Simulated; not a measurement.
The numbers below are computed, except where a source is named.
All-electron atom: the calcium ion Ca4+ in [Ne] 3s2 3p4 (the NIST ground configuration).

Code: a radial shooting solver on a logarithmic mesh with Libxc functionals. Model: scalar-relativistic Kohn-Sham, r2SCAN, spin-polarised, spherical densities, finite nucleus; open shells are filled with parallel spins first; meta-GGA in the generalised Kohn-Sham scheme; Fermi nuclear charge, rms radius 3.4776 fm.

Energy parts (hartree):
total: -675.49986
kinetic: 680.24010
electron-nucleus: -1572.00485
Hartree: 250.88228
exchange-correlation: -34.61739

Orbitals (lengths in bohr, moments of r in powers of bohr):
\begin{tabular}{lrrrr}
orbital & occ. & eigenvalue (hartree) & <r^4> & <r^2> \\ \hline
1s up & 1 & -148.0094 & 0.0001632 & 0.007948 \\
1s down & 1 & -147.9736 & 0.0001630 & 0.007944 \\
2s up & 1 & -17.59296 & 0.04305 & 0.1556 \\
2s down & 1 & -17.57640 & 0.04275 & 0.1554 \\
2p up & 3 & -14.59861 & 0.03622 & 0.1318 \\
2p down & 3 & -14.56178 & 0.03599 & 0.1317 \\
3s up & 1 & -3.70668 & 2.897 & 1.369 \\
3s down & 1 & -3.54592 & 3.031 & 1.395 \\
3p up & 3 & -2.92832 & 3.846 & 1.545 \\
3p down & 1 & -2.77343 & 4.094 & 1.585 \\
3d up & 0 & -1.76789 & 6.909 & 1.933 \\
3d down & 0 & -1.63182 & 7.956 & 2.041 \\
4s up & 0 & -1.17924 & 86.97 & 7.728 \\
\end{tabular}

The highest occupied level is 3p down at -75.469 eV. Summed over all electrons, <r^2> = 10.10 bohr^2, which gives a Langevin (diamagnetic) susceptibility term of -8 x 10^-6 cm^3/mol. The electron density at the nucleus is 6191 e/bohr^3 (large components only). For comparison, the ionisation energy in NIST's Atomic Spectra Database is 84.3 eV (semi-empirical). In exact Kohn-Sham theory the highest level is minus the ionisation energy, but local and semilocal functionals leave it too shallow, through self-interaction and a potential that decays too fast; potentials with the right tail come closer. The density falls to 0.001 e/bohr^3 at r = 2.64 bohr. Spin moment in Bohr magnetons: 2.

Time and hardware: the run behind this took 0.09 s of wall time on one thread (processor not recorded).
